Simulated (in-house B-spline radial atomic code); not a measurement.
Ionisation energies along the 23-electron series, configuration 1s2 2s2 2p6 3s2 3p6 3d3/2(4) 3d5/2(1), as differences of self-consistent energies. Dirac energy differences include first-order Breit, QED and recoil terms. NIST's values go from ground level to ground level; the uncertainty of those that are theory runs from under 0.1 % in few-electron ions to several per cent in heavy many-electron ones. Computed with a radial B-spline atomic code at the basis-set limit: Dirac-Hartree-Fock, jj configuration that fills j = l - 1/2 first, finite nuclei.

A number in brackets counts the electrons of a j subshell.

```tsv
ion	configuration after	ionisation energy (eV)	IE/(q+1)² (eV)	-ε less Coulomb ΔSCF (eV)	Breit and QED recoil part (eV)	tabulated value (eV)	computed minus tabulated (eV)
Pa68+	[Ar] 3d3/2(4)	8034.2	1.6875	2.572	-4.7585	8040	-6
U69+	[Ar] 3d3/2(4)	8257.6	1.6852	2.5696	-4.9748	8260	-2
Np70+	[Ar] 3d3/2(4)	8484.0	1.683	2.5671	-5.1974	8480	4
Pu71+	[Ar] 3d3/2(4)	8713.6	1.6809	2.5645	-5.4264	8710	4
Am72+	[Ar] 3d3/2(4)	8946.2	1.6788	2.5617	-5.662	8950	-4
Cm73+	[Ar] 3d3/2(4)	?	?	?	?	?	?
Bk74+	[Ar] 3d3/2(4)	9420.6	1.6748	2.5558	-6.153	9420	1
Cf75+	[Ar] 3d3/2(4)	?	?	?	?	?	?
Es76+	[Ar] 3d3/2(4)	9907.4	1.671	2.5494	-6.6713	9910	-3
Fm77+	[Ar] 3d3/2(4)	10155.5	1.6692	2.546	-6.9409	10160	-5
Md78+	[Ar] 3d3/2(4)	10406.6	1.6675	2.5425	-7.2176	10410	-3
No79+	[Ar] 3d3/2(4)	10660.8	1.6657	2.5388	-7.5016	10660	1
Lr80+	[Ar] 3d3/2(4)	?	?	?	?	?	?
Rf81+	[Ar] 3d3/2(4)	11178.4	1.6625	2.5309	-8.0913	11180	-2
```

**Question.** Fill in the row of Cm73+.

**Answer.** ionisation energy (eV): 9181.9; IE/(q+1)² (eV): 1.6767; -ε less Coulomb ΔSCF (eV): 2.5588; Breit and QED recoil part (eV): -5.9041; tabulated value (eV): 9180; computed minus tabulated (eV): 2.

**Question.** Fill in the row of Cf75+.

**Answer.** ionisation energy (eV): 9662.5; IE/(q+1)² (eV): 1.6729; -ε less Coulomb ΔSCF (eV): 2.5527; Breit and QED recoil part (eV): -6.4087; tabulated value (eV): 9660; computed minus tabulated (eV): 2.

**Question.** Fill in the row of Lr80+.

**Answer.** ionisation energy (eV): 10918.1; IE/(q+1)² (eV): 1.6641; -ε less Coulomb ΔSCF (eV): 2.5349; Breit and QED recoil part (eV): -7.7927; tabulated value (eV): 10920; computed minus tabulated (eV): -2.

Cost: 28 timed runs behind this took 0.18 to 0.46 s of wall time each (median 0.28 s), on one thread (processor not recorded).
